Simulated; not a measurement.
Spin states of BCl, started from a rough parent molecule geometry. Each multiplicity (1, 3) was relaxed separately, from its own PBE0/def2-TZVP geometry; that of the singlet:

```xyz
2

B     -0.5217    -0.4783    -0.4867
Cl     0.5217     0.4783     0.4867
```

Charge 0. Energies are electronic, without zero-point terms. Runs at multiplicity 5 are not shown (unconverged, doubtful or too high), so this orders the listed states alone. The multiplicity alone is fixed; the spatial state is the one that the search reached.

Problem. What spin state does frozen-core CCSD(T)/def2-TZVP (unrestricted) prefer here?

Solution. Singlet < triplet. The singlet lies lowest; the triplet follows 57.9 kcal/mol above it.

```csv
state,ΔE (kcal/mol),<S²> of the reference,point group,bonding,Hessian
singlet,0.0,0.18,C∞v,same bonds,minimum
triplet,57.9,2.01,C∞v,same bonds,minimum
```

- singlet: Distances (Å): B1–Cl2 1.725.
- triplet: Bond lengths (Å): B1–Cl2 1.709.

singlet: <S²> of the reference determinant is 0.18 against 0.00 for a pure state.
singlet: The T1 diagnostic is 0.058, a warning sign for a single-reference method.
